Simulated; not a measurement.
The molecule AsF, multiplicity 3 (the spin of the measured ground state). No spin–orbit coupling. As is treated without relativity.

```csv
level,bond energy D_e (kJ/mol)
SVWN5/def2-TZVPP,532.1
PBE/def2-TZVPP,446.2
r2SCAN/def2-TZVPP,418.3
B97M-V/def2-TZVPP,422.0
B3LYP/def2-TZVPP,418.9
PBE0/def2-TZVPP,405.0
BHLYP/def2-TZVPP,374.3
CAM-B3LYP/def2-TZVPP,424.8
wB97X-V/def2-TZVPP,426.8
wB97M-V/def2-TZVPP,414.4
B2PLYP/def2-TZVPP,410.5
CCSD/def2-TZVPP,366.1
CCSD/def2-QZVPP,383.1
CCSD(T)/def2-TZVPP,380.8
CCSD(T)/def2-QZVPP,399.4
```

The rows run from 366.1 (CCSD/def2-TZVPP) to 532.1 kJ/mol (SVWN5/def2-TZVPP). From def2-TZVPP to def2-QZVPP CCSD(T) changes by 18.5. The 11 functionals in def2-TZVPP without D3 or D4 span 157.8, from BHLYP to SVWN5.

D_e counts from the fitted minimum to each atom's lowest state at the same level, without counterpoise.

Correlated levels freeze the inner cores; with def2 sets outer-core shells near the valence are correlated too.

Run with an electronic-structure code.
